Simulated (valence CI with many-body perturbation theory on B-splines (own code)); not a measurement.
E1 line list for Rf⁷¹⁺

Level of theory: valence CI with perturbative core correlation (CI+MBPT): five valence electrons over a frozen Dirac-Fock core [Ar] 3d10, a basis of 11 s, 11 p, 10 d, 8 f, 5 g, 2 h functions for each j, with the one-electron correlation potential Σ1 (screened to all orders), the two-electron term Σ2, the three-electron term Σ3, Breit, model QED; selected single and double excitations, second order for the rest, scaled by the run's own slope (own B-spline code, finite nucleus).

The last digits are not significant, and no measured levels were compared; by estimate large intervals hold to a few tenths of a per cent, small ones and those within an open d or f shell to about a per cent. Among the levels kept, up to 2200 cm⁻¹ of a level comes from second order outside the variational space, and about a tenth of that is noise between levels of different J, which matters for small intervals.

Lines 1 to 50 of 582 in falling wavelength, among levels below 1758.2 eV, chosen from the strongest by gf and those to the six lowest levels. Wavelengths and rates use the calculated energies. Electric multipoles are in the length gauge, E1 and E2 with the static RPA response of the core. Weak lines are less certain than strong ones. Lines between different terms over intervals too small for the method are left out, as are lines whose strength nearly cancels. Where a level lies close to another of its J and parity, the split of strength between their lines is uncertain. The highest levels of a list are the least certain.

Levels are named by their leading jj configuration (3d3/2^4 stands for four electrons in 3d with j = 3/2), which in mixed levels can hold well under half, so a name can repeat and another be missing. Letters in brackets count levels of one name in rising energy.

```csv
λ vac (Å),Upper,Lower,A (s⁻¹),S (a.u.) with core polarisation,S without
80.01,(4s 4p1/2^2 4d3/2^2) J=5/2,(4s^2 4p1/2 4d3/2^2) J=3/2,2.25e+10,3.41e-02,3.58e-02
78.03,(4s 4p1/2^2 4d3/2 4f5/2) J=9/2,(4s^2 4p1/2 4d3/2 4f5/2) J=7/2 [b],2.63e+10,6.17e-02,6.47e-02
76.10,(4s 4p1/2^2 4p3/2 4d3/2) J=7/2,(4s^2 4p1/2 4p3/2 4d3/2) J=5/2 [b],2.35e+10,4.10e-02,4.31e-02
75.08,(4s 4p1/2^2 4d3/2 4f5/2) J=7/2 [b],(4s^2 4p1/2 4d3/2 4f5/2) J=5/2 [b],2.90e+10,4.85e-02,5.09e-02
74.96,(4s 4p1/2^2 4d3/2 4d5/2) J=9/2,(4s^2 4p1/2 4p3/2 4f5/2) J=7/2 [b],2.23e+10,4.64e-02,4.87e-02
73.61,(4s 4p1/2 4p3/2^2 4d3/2) J=9/2,(4s^2 4p3/2^2 4d3/2) J=7/2,3.18e+10,6.26e-02,6.59e-02
71.29,(4s 4p1/2^2 4p3/2 4f5/2) J=9/2,(4s^2 4p1/2 4p3/2 4f5/2) J=7/2 [c],3.56e+10,6.37e-02,6.69e-02
70.71,(4s 4p1/2^2 4p3/2 4d5/2) J=9/2,(4s^2 4p1/2 4p3/2 4d5/2) J=9/2,2.59e+10,4.52e-02,4.75e-02
69.90,(4s 4p1/2^2 4p3/2 4f7/2) J=11/2,(4s^2 4p1/2 4p3/2 4f7/2) J=11/2,2.91e+10,5.88e-02,6.17e-02
69.34,(4s 4p1/2^2 4p3/2 4d5/2) J=7/2 [a],(4s^2 4p1/2 4p3/2 4d5/2) J=5/2 [b],2.25e+10,2.96e-02,3.11e-02
69.13,(4s 4p1/2^2 4d3/2 4f5/2) J=5/2 [a],(4s^2 4p1/2 4d3/2 4f5/2) J=3/2 [a],3.23e+10,3.16e-02,3.32e-02
69.12,(4s 4p1/2^2 4d5/2^2) J=9/2,(4s^2 4p1/2 4d5/2^2) J=9/2,3.01e+10,4.90e-02,5.15e-02
68.79,(4s 4p1/2^2 4p3/2^2) J=5/2,(4s^2 4p1/2 4p3/2^2) J=5/2,2.93e+10,2.82e-02,2.97e-02
68.49,(4s 4p1/2^2 4p3/2 4f7/2) J=9/2 [a],(4s^2 4p1/2 4p3/2 4f7/2) J=9/2 [b],2.38e+10,3.77e-02,3.96e-02
68.28,(4s 4p1/2^2 4d5/2^2) J=9/2,(4s^2 4p1/2 4d5/2^2) J=7/2,4.90e+10,7.70e-02,8.09e-02
68.00,(4s 4p1/2^2 4p3/2 4f7/2) J=9/2 [a],(4s^2 4p1/2 4p3/2 4f7/2) J=7/2 [b],2.52e+10,3.90e-02,4.10e-02
67.66,(4s 4p1/2^2 4d3/2^2) J=3/2,(4s^2 4p1/2 4d3/2^2) J=5/2,5.99e+10,3.66e-02,3.85e-02
67.42,(4s 4p1/2 4p3/2^2 4d3/2) J=7/2 [b],(4s^2 4p3/2^2 4d3/2) J=5/2,2.03e+10,2.46e-02,2.58e-02
67.35,(4s 4p1/2^2 4p3/2 4f5/2) J=9/2,(4s^2 4p1/2 4p3/2 4f5/2) J=9/2,3.41e+10,5.15e-02,5.41e-02
67.34,(4s 4p1/2^2 4p3/2 4f7/2) J=11/2,(4s^2 4p1/2 4p3/2 4f7/2) J=9/2 [a],5.42e+10,9.81e-02,1.03e-01
67.29,(4s 4p1/2^2 4d3/2 4d5/2) J=7/2 [a],(4s^2 4p1/2 4d3/2 4d5/2) J=5/2,2.04e+10,2.45e-02,2.57e-02
67.28,(4s 4p1/2^2 4d5/2^2) J=5/2,(4s^2 4p1/2 4d5/2^2) J=5/2,3.89e+10,3.51e-02,3.69e-02
67.08,(4s 4p1/2^2 4d3/2 4f5/2) J=3/2,(4s^2 4p1/2 4d3/2 4f5/2) J=5/2 [a],6.40e+10,3.81e-02,4.00e-02
67.04,(4s 4p1/2^2 4p3/2 4d5/2) J=9/2,(4s^2 4p1/2 4p3/2 4d5/2) J=7/2 [a],4.70e+10,6.98e-02,7.34e-02
66.77,(4s 4p1/2^2 4d5/2^2) J=5/2,(4s^2 4p1/2 4d5/2^2) J=3/2,4.39e+10,3.87e-02,4.07e-02
66.75,(4s 4p1/2^2 4p3/2 4d5/2) J=5/2 [a],(4s^2 4p1/2 4p3/2 4d5/2) J=5/2 [a],3.65e+10,3.22e-02,3.38e-02
66.68,(4s 4p1/2^2 4p3/2 4f7/2) J=7/2 [a],(4s^2 4p1/2 4p3/2 4f7/2) J=5/2 [a],4.01e+10,4.69e-02,4.92e-02
66.51,(4s 4p1/2^2 4p3/2 4f7/2) J=7/2 [a],(4s^2 4p1/2 4p3/2 4f7/2) J=7/2 [a],2.72e+10,3.16e-02,3.32e-02
66.47,(4s 4p1/2^2 4p3/2 4f7/2) J=9/2 [a],(4s^2 4p1/2 4p3/2 4f7/2) J=7/2 [a],2.54e+10,3.68e-02,3.87e-02
66.29,(4s 4p1/2^2 4d3/2 4d5/2) J=5/2 [a],(4s^2 4p1/2 4d3/2 4d5/2) J=5/2,3.17e+10,2.73e-02,2.87e-02
66.27,(4s 4p1/2^2 4d3/2 4d5/2) J=7/2 [a],(4s^2 4p1/2 4d3/2 4d5/2) J=7/2,3.67e+10,4.22e-02,4.43e-02
66.26,(4s 4p1/2^2 4p3/2 4d3/2) J=5/2 [a],(4s^2 4p1/2 4p3/2 4d3/2) J=5/2 [a],3.65e+10,3.14e-02,3.30e-02
66.24,(4s 4p1/2^2 4p3/2 4d3/2) J=7/2,(4s^2 4p1/2 4p3/2 4d3/2) J=7/2,3.79e+10,4.35e-02,4.57e-02
66.23,(4s 4p1/2^2 4p3/2 4f7/2) J=3/2,(4s^2 4p1/2 4p3/2 4f7/2) J=5/2 [b],6.35e+10,3.64e-02,3.82e-02
66.21,(4s 4p1/2^2 4p3/2 4f5/2) J=7/2 [a],(4s^2 4p1/2 4p3/2 4f5/2) J=7/2 [a],2.61e+10,3.00e-02,3.15e-02
66.18,(4s 4p1/2^2 4p3/2 4f5/2) J=7/2 [a],(4s^2 4p1/2 4p3/2 4f5/2) J=5/2 [a],2.41e+10,2.75e-02,2.89e-02
65.99,(4s 4p1/2^2 4d3/2 4f5/2) J=5/2 [a],(4s^2 4p1/2 4d3/2 4f5/2) J=5/2 [a],4.64e+10,3.95e-02,4.14e-02
65.96,(4s 4p1/2^2 4p3/2 4f5/2) J=5/2 [a],(4s^2 4p1/2 4p3/2 4f5/2) J=7/2 [a],2.79e+10,2.37e-02,2.49e-02
65.89,(4s 4p1/2 4p3/2^3) J=5/2,(4s^2 4p3/2^3) J=3/2,4.72e+10,4.00e-02,4.20e-02
65.89,(4s 4p1/2^2 4p3/2^2) J=5/2,(4s^2 4p1/2 4p3/2^2) J=3/2,4.16e+10,3.52e-02,3.70e-02
65.65,(4s 4p1/2^2 4p3/2 4d5/2) J=5/2 [a],(4s^2 4p1/2 4p3/2 4d5/2) J=3/2 [a],4.66e+10,3.90e-02,4.10e-02
65.57,(4s 4p1/2^2 4d3/2 4d5/2) J=9/2,(4s^2 4p1/2 4d3/2 4d5/2) J=9/2,3.95e+10,5.50e-02,5.78e-02
65.52,(4s 4p1/2^2 4p3/2 4d5/2) J=7/2 [b],(4s^2 4p1/2 4p3/2 4d5/2) J=5/2 [b],2.17e+10,2.41e-02,2.53e-02
65.30,(4s 4p1/2^2 4d3/2 4d5/2) J=5/2 [a],(4s^2 4p1/2 4d3/2 4d5/2) J=7/2,2.86e+10,2.36e-02,2.48e-02
65.08,(4s 4p1/2^2 4d3/2 4f5/2) J=7/2 [a],(4s^2 4p1/2 4d3/2 4f5/2) J=9/2,7.71e+10,8.39e-02,8.80e-02
64.60,(4s 4p1/2^2 4p3/2 4f5/2) J=7/2 [b],(4s^2 4p1/2 4p3/2 4f5/2) J=7/2 [c],2.52e+10,2.68e-02,2.81e-02
64.57,(4s 4p1/2 4p3/2^2 4d3/2) J=5/2 [c],(4s^2 4p3/2^2 4d3/2) J=5/2,3.78e+10,3.01e-02,3.16e-02
64.49,(4s 4p1/2^2 4d3/2^2) J=5/2,(4s^2 4p1/2 4d3/2^2) J=5/2,5.37e+10,4.26e-02,4.47e-02
64.42,(4s 4p1/2 4p3/2^2 4d3/2) J=7/2 [c],(4s^2 4p3/2^2 4d3/2) J=7/2,5.23e+10,5.52e-02,5.80e-02
64.04,(4s 4p1/2^2 4p3/2^2) J=1/2,(4s^2 4p1/2 4p3/2^2) J=1/2,9.37e+10,2.43e-02,2.55e-02
```

The calculation behind this took 5.4 min on one thread of Arm Neoverse V1. The host was shared, so the time is rough.
